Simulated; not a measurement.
The numbers below are computed, except where a source is named.
Initial-state core-level shifts of the mendelevium ion Md+ when its valence configuration changes from [Rn] 5f13 7s1. Level of theory: scalar-relativistic Kohn-Sham, PBE, spin-polarised, spherical densities, finite nucleus; open shells are filled with parallel spins first (spin-orbit coupling, left out, can overturn this in heavy ions); Fermi nuclear charge, rms radius 5.89 fm (estimated from 0.836 A^(1/3) + 0.57 fm) (a radial shooting solver on a logarithmic mesh with Libxc functionals). Shifts are changes of the shell-averaged eigenvalues in eV (positive: less bound); the change of the density at the nucleus, which sets a Mossbauer isomer shift, is in e/bohr^3, on a base of 1.496e+07.

| valence | 1s | 2s | 3d | 4s | density at nucleus |
|---|---|---|---|---|---|
| 5f14 | +5.865 | +6.092 | +6.310 | +6.309 | -484 |
| 5f13 6d1 | +0.738 | +0.783 | +0.774 | +0.771 | -351 |
| 5f12 7s2 | -6.907 | -7.197 | -7.478 | -7.450 | +650 |
| 5f12 7s1.5 7p0.5 | -7.792 | -8.075 | -8.353 | -8.326 | +458 |
| 5f13 7p1 | -1.849 | -1.830 | -1.817 | -1.821 | -358 |
| 5f12 6d1 7s1 | -5.587 | -5.821 | -6.120 | -6.100 | +223 |
| 5f11 7s1 7p2 | -17.702 | -18.319 | -18.929 | -18.844 | +551 |
| 5f12.5 7s1 7p0.5 | -4.228 | -4.359 | -4.488 | -4.480 | +121 |
| 5f12 6d1 7s0.5 7p0.5 | -6.480 | -6.705 | -7.001 | -6.983 | +23 |

Time and hardware: 10 timed runs behind this took 0.35 to 0.39 s of wall time each (median 0.36 s), on one thread (processor not recorded).
